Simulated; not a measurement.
# Molecular dynamics of CH₇O₃Si

input.yaml

```yaml
crystal:
  periodic: [false, false, false]
  atoms:
    - { symbol: Si, position_ang: [-0.114332, -0.190546, 0.156665] }
    - { symbol: H, position_ang: [-0.027768, -0.092722, 1.807048] }
    - { symbol: O, position_ang: [1.318022, 0.059461, -0.617036] }
    - { symbol: H, position_ang: [1.777487, -0.714389, -0.933383] }
    - { symbol: O, position_ang: [-1.13968, 1.023688, -0.264961] }
    - { symbol: H, position_ang: [-1.088409, 1.350201, -1.161275] }
    - { symbol: O, position_ang: [-0.607999, -1.676771, -0.378868] }
    - { symbol: H, position_ang: [-1.40961, -2.050043, -0.023399] }
    - { symbol: C, position_ang: [0.040327, 0.130543, 3.259825] }
    - { symbol: H, position_ang: [-0.186984, -0.844603, 3.685117] }
    - { symbol: H, position_ang: [1.063285, 0.465264, 3.415516] }
    - { symbol: H, position_ang: [-0.717038, 0.891315, 3.433048] }
magnetization:
  spin_polarized: true
  initial_magnetization: 1
basis:
  gaussian: { orbitals: def2-SVP }
hamiltonian:
  xc: { name: BHLYP }
  dispersion: d4
md:
  timestep: 0.5
  n_steps: 200
  ensemble: nve
  temperature: 300.0
  initial_velocities: maxwell_boltzmann
  seed: 11058
```

Run as:

```bash
$ dft run input.yaml --threads 4 --pin off --max-ram 5120MiB --backend cpu --events-out ev --progress --plain --runs-dir out
```

It starts at the highest image of a converged band. Of that band: The profile has 2 maxima (images 5, 8) with wells between them (image 7): this band takes more than one step, which may be the mechanism or a detour left from its start path. A vibrational analysis at the climbing image gives one clearly imaginary mode, 1522i cm⁻¹: a first-order saddle point.

Output, in part (step lines, the closing report, with atoms numbered from 0):

```
md step     0: t =     0.00 fs  T =   300.0 K  F+E_penalty+E_count = -15159.40997360 eV  E_kin = 0.387780 eV  conserved = -15159.02219360 eV  (31 SCF iters)
[... lines left out ...]
Total energy: -15159.64611358 eV, -557.1067190969 hartree
Atom 0 at    -0.050430    -0.105245    -0.177014 Å, force    -0.284206    -0.339931    -0.435855 eV/Å
Atom 1 at     0.340525     0.178090     1.154522 Å, force    -0.031520     0.310717     1.103683 eV/Å
Atom 2 at     1.261077     0.022829    -1.130248 Å, force     0.388767    -0.000502    -0.400070 eV/Å
Atom 3 at     1.573063    -0.773396    -1.544280 Å, force     0.118681    -0.130292    -0.105346 eV/Å
Atom 4 at    -1.169533     0.985497    -0.683952 Å, force     0.031257    -0.299384     0.031446 eV/Å
Atom 5 at    -1.264836     0.856277    -1.625828 Å, force    -0.298705     0.395515    -0.167849 eV/Å
Atom 6 at    -0.567927    -1.657434    -0.373432 Å, force    -1.275091    -0.567751     0.222638 eV/Å
Atom 7 at    -1.468932    -1.975221    -0.157000 Å, force     1.351120     0.632400    -0.234448 eV/Å
Atom 8 at    -0.027753     0.045174     5.067464 Å, force     0.414449     0.343493    -0.399519 eV/Å
Atom 9 at    -0.829148    -0.714229     5.044959 Å, force     0.775064     0.441976     0.047632 eV/Å
Atom 10 at     1.053376    -0.130494     4.995327 Å, force    -0.558904    -0.740789     0.217704 eV/Å
Atom 11 at    -0.220684     1.085233     4.822410 Å, force    -0.630912    -0.045453     0.119986 eV/Å
Dipole moment:    -0.236728    -0.404868    -0.237306 e Å
```

The steps, from the saved trajectory:

| time (fs) | T (K) | potential energy less start (eV) | conserved less start (meV/atom) |
| --- | --- | --- | --- |
| 0 | 300 | 0.000 | 0.00 |
| 3 | 204 | 0.126 | 0.14 |
| 6 | 151 | 0.194 | 0.16 |
| 9 | 217 | 0.108 | 0.08 |
| 12 | 248 | 0.069 | 0.07 |
| 15 | 260 | 0.053 | 0.10 |
| 18 | 298 | 0.004 | 0.14 |
| 21 | 361 | -0.078 | 0.05 |
| 24 | 410 | -0.142 | 0.02 |
| 27 | 301 | 0.001 | 0.17 |
| 30 | 382 | -0.105 | 0.07 |
| 33 | 468 | -0.216 | 0.07 |
| 36 | 501 | -0.258 | 0.07 |
| 39 | 469 | -0.217 | 0.12 |
| 42 | 432 | -0.169 | 0.13 |
| 45 | 541 | -0.311 | 0.01 |
| 48 | 476 | -0.226 | 0.13 |
| 51 | 482 | -0.235 | 0.11 |
| 54 | 490 | -0.245 | 0.08 |
| 57 | 544 | -0.315 | 0.01 |
| 60 | 503 | -0.261 | 0.12 |
| 63 | 455 | -0.199 | 0.12 |
| 66 | 526 | -0.292 | 0.05 |
| 69 | 515 | -0.277 | 0.09 |
| 72 | 508 | -0.268 | 0.08 |
| 75 | 426 | -0.161 | 0.15 |
| 78 | 481 | -0.234 | 0.04 |
| 81 | 549 | -0.321 | 0.07 |
| 84 | 513 | -0.274 | 0.12 |
| 87 | 525 | -0.290 | 0.05 |
| 90 | 490 | -0.245 | 0.08 |
| 93 | 522 | -0.285 | 0.09 |
| 96 | 498 | -0.254 | 0.12 |
| 99 | 472 | -0.221 | 0.07 |

All steps were run. The conserved energy stayed within 0.21 meV per atom of its start (net change 0.092 meV per atom), so the integration is sound. The kinetic energy rose, since the run started high on the potential surface and went downhill. It ends in pieces (CH3 + H4O3Si), so much of that is their flight and rotation, not heat. A run of 0.1 ps of so small a system gives no equilibrium averages.

Between its relaxed ends the band would form H2–C9 and break Si1–H2. These pairs go: H2–C9 1.47 → 3.93 Å, Si1–H2 1.66 → 1.42 Å. In the last frame they stand as before the step (other bonds may differ from the relaxed reactants and products). It ends as CH3 + H4O3Si. Pairs count as bonded within 1.25 times the sum of covalent radii (0.12 Å more for H–H).

Last frame:

```xyz
12
Properties=species:S:1:pos:R:3
Si -0.050 -0.105 -0.177
H 0.341 0.178 1.155
O 1.261 0.023 -1.130
H 1.573 -0.773 -1.544
O -1.169 0.986 -0.684
H -1.265 0.856 -1.626
O -0.568 -1.657 -0.373
H -1.469 -1.975 -0.157
C -0.028 0.045 5.067
H -0.829 -0.714 5.045
H 1.053 -0.131 4.995
H -0.221 1.085 4.822
```

The run took 3.1 min on 4 threads of AMD EPYC 9R45 96-Core Processor (Zen 5), on a shared host, peak memory 0.34 GiB.
